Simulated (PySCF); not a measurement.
Ga(OH)3(OH2) (GaH₅O₄), SMILES O.[OH][Ga]([OH])[OH] (of its parts, which are bonded in the computed structure), neutral, multiplicity 1.

Geometry: PBE0-D3(BJ)/def2-SVP. The structure was generated by enumeration; whether it is a known compound was not checked. The values are those of a single conformer.

The numbers are results of IEF-PCM-ωB97X/def2-SVP run with PySCF, not measurements.

The values are the electrostatic part of the solvation free energy, E(continuum) − E(gas) at the gas-phase geometry, in a cavity of scaled van der Waals radii (PySCF's table); cavitation and dispersion terms are not included. A continuum can't describe solvent molecules that bind to the metal. In vacuum the orbital gap is 12.76 eV. The dipole moment in vacuum is 1.69 D.

Problem. Estimate the values in water (ε = 78.36), 2-propanol (ε = 19.26), diethylether (ε = 4.24). (Estimate from the structure and the level; the computed values follow.)

Solution. 
| solvent | ε | ΔG(elec) (kcal/mol) | dipole (D) | gap (eV) |
|---|---|---|---|---|
| water | 78.36 | -14.1 | 1.96 | 12.99 |
| 2-propanol | 19.26 | -13.2 | 1.95 | 12.98 |
| diethylether | 4.24 | -9.7 | 1.88 | 12.93 |
